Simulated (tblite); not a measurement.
Species: C3H9NSi.
Z-matrix (Å and degrees, GFN2-xTB geometry), rows numbered from 1:
```
C 
N   1  1.2460
Si  2  1.7275  1  135.00
C   3  1.8984  2  104.47  1  -123.24
C   3  1.8984  2  104.22  1   120.09
H   1  1.0882  2  119.39  3  -179.58
H   1  1.0945  2  124.97  3     0.43
H   3  1.4761  2  116.99  1    -1.54
H   4  1.0853  3  110.67  2  -173.32
H   4  1.0855  3  111.66  2    66.65
H   4  1.0854  3  111.06  2   -53.60
H   5  1.0853  3  111.57  2   -66.93
H   5  1.0851  3  110.79  2   173.01
H   5  1.0853  3  111.01  2    53.18
```

Calculated harmonic vibrations of the isolated species, GFN2-xTB (tblite), most abundant isotopes, no scaling. The method is semi-empirical: single wavenumbers can be off by several per cent or more. Modes of hydrogen on silicon can be 10 to 20 % off. One conformer, not necessarily the lowest.

Harmonic wavenumbers (cm⁻¹): 85.4, 98.8, 110.7, 160.8, 178.4, 201.3, 291.3, 482.3, 615.2, 645.8, 680.6, 746.4, 764.8, 804.8, 839.6, 844.8, 877.5, 999.3, 1143.3, 1370.0, 1371.3, 1454.7, 1486.1, 1489.9, 1491.0, 1495.5, 1767.2, 2136.8, 2861.8, 2961.6, 3044.6, 3045.8, 3046.7, 3049.5, 3050.3, 3051.6.

A = 5149, B = 2901, C = 2117 MHz; mass 87.050 u (most abundant isotopes); point group Cs, symmetry number 1.

Q: Zero-point energy?

A: ½Σν̃ = 24373 cm⁻¹ = 69.69 kcal/mol.

Q: Entropy at 298.15 K, 1 bar (ideal gas, RRHO, classical rotation)?

A: Translation 39.33, rotation 26.72, vibration 22.26: S = 88.3 cal/(mol K).

Q: And Cp and H(298.15 K) − H(0)?

A: Cp = 30.27 cal/(mol K), of which vibrations give 22.32 (their classical limit is 36 R = 71.5); H(298.15 K) − H(0) = 5.90 kcal/mol without the zero-point energy, 3.53 from vibrations.

Q: Which modes carry the vibrational entropy at 298.15 K?

A: 85.4 cm⁻¹: 3.76; 98.8 cm⁻¹: 3.48; 110.7 cm⁻¹: 3.26; 160.8 cm⁻¹: 2.54; 178.4 cm⁻¹: 2.35; 201.3 cm⁻¹: 2.12 cal/(mol K); the other 30 give 4.76 together.

Q: What must be added to the electronic energy to get the Gibbs energy at 298.15 K and 1 bar?

A: ZPE + [H(298.15 K) − H(0)] − T·S = 69.69 + 5.90 − 26.33 = 49.26 kcal/mol.

Q: Blend soft modes into free rotors: weight 1/[1 + (100 cm⁻¹/ν̃)⁴] for the oscillator and the rest for a rotor with moment μB/(μ + B), μ = h/(8π²ν), B = 10⁻⁴⁴ kg m². What vibrational entropy results?

A: 21.24 cal/(mol K) in place of 22.26, which changes −T·S at 298.15 K by +0.30 kcal/mol.

Q: How do the functions run with temperature in this model?

A: 
```csv
T (K),S (cal/(mol K)),Cp (cal/(mol K)),H − H(0) (kcal/mol),G − H(0) (kcal/mol),ln q(vib)
150,71.3,20.5,2.15,-8.54,2.17
250,83.3,27.0,4.52,-16.30,4.27
400,98.1,36.6,9.31,-29.93,7.24
600,114.9,46.4,17.67,-51.28,10.97
900,135.8,56.6,33.23,-89.00,16.10
```

q(vib) and H(0) count from the zero-point level.

Hindered rotation and anharmonicity are outside this model. Other conformers, if any are populated, would add a mixing term that is left out.

Run time: the GFN2-xTB harmonic vibrations run behind this (14 atoms in its input) took 0.34 s (wall time) on one thread of Arm Neoverse V1. The host was shared with other jobs.
